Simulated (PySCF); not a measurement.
Adding and removing an electron: MgAt

PBE; PySCF, scalar-relativistic core potentials, basis sets Mg cc-pVDZ, At cc-pVDZ-PP with ECP60. Neutral (UKS): doublet (σ ↑), Re = 2.708 Å, ωe = 275 cm⁻¹, De = 2.04 eV, HOMO -4.81 eV, LUMO -3.67 eV.

MgAt⁺ (UKS): singlet (closed shell), Re = 2.577 Å, ωe = 335 cm⁻¹. The energies at the minima are -462.49821 hartree for MgAt and -462.22743 for MgAt⁺.

Problem. Work out the adiabatic ionisation energy, without and with harmonic zero-point energies (1 hartree = 27.2114 eV, 1 eV = 8065.5 cm⁻¹), and the change of the bond length.

Solution. At PBE: 0.27078 hartree = 7.368 eV between the minima; the zero-point term (335.0 − 275.0)/2 cm⁻¹ = +0.004 eV makes it 7.372 eV. Re changes by -13.1 pm against the neutral. The electron leaves a σ orbital, and the shorter bond of the ion fits an antibonding orbital, or a change in how ionic the bond is.

Spin–orbit coupling is left out, which matters for elements this heavy, above all for dissociation energies. States were picked by a PBE0 search and need not be the measured ground states.
